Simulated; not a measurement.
Program: an electronic-structure code.

Input:

```yaml
crystal:
  periodic: [false, false, false]
  atoms:
    - { symbol: Si, position_ang: [-0.069344, -0.021677, 0.037978] }
    - { symbol: H, position_ang: [0.065747, -0.010828, 1.403108] }
    - { symbol: F, position_ang: [1.365957, 0.124272, -0.678009] }
    - { symbol: O, position_ang: [-1.148882, 1.230578, -0.196069] }
    - { symbol: H, position_ang: [-1.54385, 1.456092, -1.081807] }
    - { symbol: Cl, position_ang: [-0.895511, -1.802554, -0.663112] }
basis:
  gaussian: { orbitals: def2-SVP }
hamiltonian:
  xc: r2scan
  dispersion: d4
md:
  timestep: 0.25
  n_steps: 25
  ensemble: nvt_langevin
  temperature: 1500.0
  initial_velocities: maxwell_boltzmann
  seed: 826522
  temperature_schedule: [{ n_steps: 500, end_temperature: 100.0 }]
```

Command:

```bash
$ dft run input.yaml --threads 1 --pin off --max-ram 2048MiB --backend cpu --events-out ev --progress --plain --runs-dir out
```

Question: Does this input run?

Answer: The input was rejected before any iteration.

```
Error: invalid value for `md.temperature_schedule`: takes 500 steps (the sum of its n_steps), more than the run's md.n_steps: 25 — raise that, or shorten the schedule
```

The r2SCAN-D4/def2-SVP dynamics run behind this (6 atoms in its input) lasted 0.04 s of wall time on one thread of AMD EPYC 9R14 (Zen 4). The host was shared with other jobs. The program was a development build.
